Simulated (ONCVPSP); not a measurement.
What one change does to a pseudopotential (Po (Z = 84), ONCV)

ONCVPSP 4.0.1 input, shortened (lines: element, Z, core and valence counts, functional; n l f; lmax; l rc ep ncon nbas qcut; lloc lpopt rc5 dvloc0; l nproj debl; icmod fcfact rcfact), LDA (Perdew-Zunger), scalar-relativistic:

```
  Po 84.00   10    5        3      upf
    1    0    2.00
    2    0    2.00
    2    1    6.00
    3    0    2.00
    3    1    6.00
    3    2   10.00
    4    0    2.00
    4    1    6.00
    4    2   10.00
    4    3   14.00
    5    0    2.00
    5    1    6.00
    5    2   10.00
    6    0    2.00
    6    1    4.00
    2
    0    1.50    0.00    4    8    9.80
    1    1.20    0.00    5   10   12.70
    2    1.20    0.00    4    8    7.50
    4    5    1.10    0.00
    0    3    0.50
    1    2    0.50
    2    2    1.30
    0    0.00    0.00
```

In the s channel the program set the typed energies aside and used -6.325, -0.632, 0.250 Ha.

Change: d: rc 1.06; local potential polynomial inside 1.06 bohr (lpopt 5, dvloc0 0 Ha).

Cutoffs: the cutoffs (Ha) at which the residual kinetic energy of the hardest occupied pseudo-wave falls to 1 and 0.1 mHa per electron; they do not see the model core or the augmentation charge, which bear on the density cutoff. Errors are all-electron minus pseudo energies relative to the spin-unpolarised reference configuration.

How do hardness, ghosts and transferability respond?

The potential gets harder (60 Ha and 69 Ha → 60 Ha and 118 Ha); the errors of the 4 common tests hardly move; neither file shows a bound ghost. A smaller radius makes the pseudo-wave follow the all-electron one further in, where it bends more sharply, so more plane waves are needed.

| quantity | base | changed |
| --- | --- | --- |
| cutoff, loose | 60 Ha | 60 Ha |
| cutoff, tight | 69 Ha | 118 Ha |
| loose cutoff by channel | s 32 Ha, p 60 Ha, d 27 Ha | s 32 Ha, p 60 Ha, d 28 Ha |
| bound ghosts | none | none |
| GHOST(+) flags under 300 eV | none | none |
| error for 5s2 5p6 5d10 6s2 6p3, meV [ΔE 9.43 eV] | -3.7 | -3.7 |
| error for 5s2 5p6 5d10 6s2 6p2, meV [ΔE 26.72 eV] | -11 | -11 |
| error for 5s2 5p6 5d10 6s2 6p1, meV [ΔE 52.59 eV] | -22 | -22 |
| error for 5s2 5p6 5d9 6s2 6p4, meV [ΔE 39.85 eV] | -15 | -14 |
| s: phases at 1.53 bohr within 0.05 rad from the reference energy up to (Ha; the scan ends near 5) | to the end of the scan | to the end of the scan |
| p: phases at 1.22 bohr within 0.05 rad from the reference energy up to (Ha; the scan ends near 5) | to the end of the scan | to the end of the scan |

The phases are scanned on a grid, which can step over a narrow ghost, so a range of agreement may be shorter than given.

Of two timed runs behind this, the shorter took 5.7 s of wall time and the longer 5.9 s, on one thread (processor not recorded).
